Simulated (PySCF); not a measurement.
## Computed structure and properties of Yb(NCS)2

System: Yb(NCS)2 (singlet in the valence; each metal's 4f electrons, 14 of them, lie in its core potential, out of spins and levels); start: template (C2v). Method: PySCF 2.14.0, RKS PBE0, Yb lcecp-0-SVP with ECP60, N def2-SVP, C def2-SVP, S def2-SVP; non-relativistic Hamiltonian with scalar-relativistic core potentials where named; density fitting; no spin-orbit coupling.

Input of the relaxation:

```python
mol = gto.M(atom='''
Yb     0.00000     0.00000    -0.69026
N      2.22190    -0.00000     0.30414
C      3.30810    -0.00000     0.79024
S      4.77770    -0.00000     1.44784
N     -2.22190     0.00000     0.30414
C     -3.30810     0.00000     0.79024
S     -4.77770     0.00000     1.44784''',
    basis={'Yb': 'lcecp-0-SVP', 'N': 'def2-SVP', 'C': 'def2-SVP', 'S': 'def2-SVP'},
    ecp={'Yb': 'lcecp-0-SVP'},
    charge=0, spin=0)
mf = dft.RKS(mol, xc='PBE0')
mf.grids.atom_grid = (50, 194)  # f atoms: unpruned, at least (60, 302)
mf = mf.density_fit()  # fitting sets: Yb AutoAux, N def2-universal-JKFIT, C def2-universal-JKFIT, S def2-universal-JKFIT
mf.conv_tol = 1e-08; mf.max_cycle = 55
mf.kernel(dm0)  # dm0: converged density of the start geometry
# quasi-Newton relaxation in Cartesian coordinates to a largest gradient under 0.00045 Eh/bohr, steps kept in the point group
```

Run from Python with OMP_NUM_THREADS=2; the lines above give its settings. Where DIIS fails, smearing, a level shift and second-order steps follow.
It took 2.1 min on 2 threads of Arm Neoverse V1 (shared host), from the converged density of the start.

Course of the relaxation:

```json
{"step": "0", "energy above end (eV)": "0.3063", "largest force component within the symmetry (eV/Å)": "1.686"}
{"step": "1", "energy above end (eV)": "0.1426", "largest force component within the symmetry (eV/Å)": "0.916"}
{"step": "2", "energy above end (eV)": "0.0360", "largest force component within the symmetry (eV/Å)": "0.202"}
{"step": "3", "energy above end (eV)": "0.0322", "largest force component within the symmetry (eV/Å)": "0.083"}
{"step": "4", "energy above end (eV)": "0.0297", "largest force component within the symmetry (eV/Å)": "0.101"}
{"step": "5", "energy above end (eV)": "0.0202", "largest force component within the symmetry (eV/Å)": "0.207"}
{"step": "6", "energy above end (eV)": "0.0158", "largest force component within the symmetry (eV/Å)": "0.162"}
{"step": "7", "energy above end (eV)": "0.0113", "largest force component within the symmetry (eV/Å)": "0.043"}
{"step": "14", "energy above end (eV)": "0.0017", "largest force component within the symmetry (eV/Å)": "0.194"}
{"step": "15", "energy above end (eV)": "0.0008", "largest force component within the symmetry (eV/Å)": "0.095"}
{"step": "16", "energy above end (eV)": "0.0003", "largest force component within the symmetry (eV/Å)": "0.038"}
{"step": "17", "energy above end (eV)": "0.0003", "largest force component within the symmetry (eV/Å)": "0.166"}
{"step": "18", "energy above end (eV)": "0.0000", "largest force component within the symmetry (eV/Å)": "0.013"}
{"step": "19", "energy above end (eV)": "0.0000", "largest force component within the symmetry (eV/Å)": "0.009"}
```
(The steps between are left out.)

Relaxed geometry (C2v):

```xyz
7

Yb    0.0000    0.0000    0.4241
N     2.2905    0.0000    0.5640
C     3.4864    0.0000    0.6522
S     5.0739    0.0000    0.7688
N    -2.2905    0.0000    0.5640
C    -3.4864    0.0000    0.6522
S    -5.0739    0.0000    0.7688
```

```csv
contact,Å
Yb1–N2 (NCS),2.295
Yb1–N5 (NCS),2.295
```

On the finer grid (75, 302):

* HOMO: not given (4f levels lie in the core)
* LUMO: not given (4f levels lie in the core)
* Dipole about the centre of mass: 1.26 D
* Set of Mulliken populations of Yb1 outside the core potential: s 2.20, p 6.18, d 0.51, f 0.01
* D3(BJ) dispersion energy (not in the energies): -0.180 eV

```tsv
atom	Mulliken (e)	Löwdin (e)	spin (e)
Yb1	1.10	0.93	0.00
N2	-0.37	-0.32	0.00
C3	0.04	-0.12	0.00
S4	-0.22	-0.02	0.00
N5	-0.37	-0.32	0.00
C6	0.04	-0.12	0.00
S7	-0.22	-0.02	0.00
```

The 4f levels lie in the core potential and are missing.

On the grid (50, 194), as all that follows. Harmonic modes: a minimum within the noise of the softest modes; lowest 9 cm⁻¹ (negative: unstable), highest 2130 cm⁻¹, zero-point energy 0.557 eV.

Taking off one NCS (charge -1, singlet; the rest: singlet) in vacuum, both parts rigid, costs 7.13 eV; the small basis without counterpoise inflates it. Most of it is the attraction of opposite charges; other ways to part are cheaper, and one spin state was tried for the rest.

Rigid scan of NCS along the line from its metal:

(distance to N2 (Å), energy (eV)): (1.99, 0.731), (2.09, 0.281), (2.19, 0.061), (2.29, 0.000), (2.39, 0.048), (2.49, 0.169), (2.69, 0.532), (2.99, 1.178), (3.39, 1.992), (3.89, 2.752)

One start shape was tried, so this needn't be the lowest isomer.

An lcecp potential fixes the number of 4f electrons, so in runs with it no electron can move into or out of that shell.
